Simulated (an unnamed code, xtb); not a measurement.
Two structures of GaGeH4Si

We compare X, a doublet given by its coordinates, with Y, a doublet given by its coordinates. Both are isolated molecules in the gas phase, relaxed with PBE0-D3(BJ)/def2-SVP.

X (Å):

```yaml
atoms:
  - { symbol: Ga, position_ang: [-0.1993, 0.2963, 0.0099] }
  - { symbol: Ge, position_ang: [1.7132, 0.3795, -1.3617] }
  - { symbol: Si, position_ang: [2.2677, -1.0161, 0.6367] }
  - { symbol: H, position_ang: [2.6501, -2.3973, 0.2010] }
  - { symbol: H, position_ang: [1.2001, -1.2355, 1.6953] }
  - { symbol: H, position_ang: [3.4122, -0.4022, 1.3830] }
  - { symbol: H, position_ang: [-1.3940, 0.1466, 1.0317] }
```

Close contacts (Å): Ga1–Ge2 2.36, Ga1–Si3 2.86, Ge2–Si3 2.50, Ga1–H7 1.58, Si3–H4 1.50, Si3–H5 1.52, Si3–H6 1.50.

Y (Å):

```xyz
7

Ga    2.1692    1.5765    0.4790
Ge   -0.0397    0.5154    0.8370
Si    1.5196   -1.4238    0.7714
H     0.9862   -2.4221   -0.2089
H     1.5527   -2.0487    2.1305
H     2.9633   -1.2085    0.3878
H     0.5487    0.8738   -0.6834
```

Close contacts (Å): Ga1–Ge2 2.48, Ge2–Si3 2.49, Ga1–H7 2.11, Ge2–H7 1.67, Si3–H4 1.50, Si3–H5 1.50, Si3–H6 1.51.

Energies in hartree; the thermal terms are from PBE0-D3(BJ)/def2-SVP harmonic frequencies (ideal gas, rigid rotor, one conformer each, 298.15 K, 1 atm) and include the zero-point energy:

```
                               X            Y
E, CCSD(T)/def2-SVP  −4289.794794  −4289.801709
    E, MP2/def2-SVP  −4289.753955  −4289.756733
  E, MP2/def2-TZVPP  −4290.431475  −4290.435092
  zero-point energy      0.030790      0.031185
       H(298 K) − E      0.038269      0.038460
       G(298 K) − E     −0.001734     −0.001525
```

Q: Correct the CCSD(T) difference for the basis set by the MP2 change, then work out ΔE, ΔE₀, ΔH and ΔG for X → Y in kJ/mol (1 Eh = 2625.50 kJ/mol) and the equilibrium ratio [Y]/[X].

A: 1. Differences Y − X: CCSD(T) −0.006915, MP2 in the small set −0.002778, MP2 in the large set −0.003617 Eh.
2. ΔE = −0.006915 + (−0.003617 − (−0.002778)) = −0.007754 Eh = −20.36 kJ/mol.
3. ΔE₀ = ΔE + ΔZPE = −0.007754 + (+0.000395) Eh = −19.32 kJ/mol.
4. ΔH = ΔE + (+0.000191) Eh = −19.86 kJ/mol.
5. ΔG = ΔE + (+0.000209) Eh = −19.81 kJ/mol, so ΔS = (ΔH − ΔG)/T = −0.2 J/(mol K).
6. kT = 0.9442 mEh, so K = [Y]/[X] = exp(−ΔG/kT) = exp(+7.99) ≈ 3.0 × 10^3.

Structure Y is favoured at this temperature. An error of 4 kJ/mol in ΔG would change K by a factor of 5. HF/STO-3G gave ΔE the other sign. Mirror images and further conformers aren't counted.

Other levels gave ΔE = −36.9 (GFN2-xTB); +57.8 (HF/STO-3G, GFN2-xTB geometries); −33.4 (r2SCAN-D4/def2-SVP, GFN2-xTB geometries); −22.2 (PBE0-D3(BJ)/def2-SVP); −16.4 (HF/def2-SVP); −7.3 (MP2/def2-SVP); −18.2 (CCSD(T)/def2-SVP) kJ/mol. Open shells are spin-unrestricted. The correlated steps freeze 23 core orbitals; the filled d shell of Ga and Ge is correlated, in a basis made for valence electrons. Programs: unnamed code, xtb 6.7.1.

Wall times with 7 atoms in the input: unnamed code (12 runs), 3.3 to 93 s each. They ran on 2 threads of Arm Neoverse V2. The hosts were shared with other jobs. The unnamed code was a development build.
